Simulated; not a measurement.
Ar II, configuration [He] 2s2 2p5.5 3s2 3p5 4s0.5 (fractional occupations, a model configuration). Method: scalar-relativistic Kohn-Sham, PBE, spin-polarised, spherical densities, finite nucleus; open shells are filled with parallel spins first; Fermi nuclear charge, rms radius 3.4274 fm; computed with a radial shooting solver on a logarithmic mesh with Libxc functionals.

X-ray form factor f0, the Fourier transform of the density (f0(0) = 17):

sin(theta)/lambda (1/angstrom),f0 (electrons)
0.05,16.527
0.1,15.388
0.15,14.001
0.2,12.582
0.25,11.248
0.3,10.080
0.4,8.352
0.5,7.288
0.6,6.576
0.8,5.437
1,4.359
1.25,3.219
1.5,2.421
2,1.617

The calculation behind this needed 0.19 s on one thread (processor not recorded).
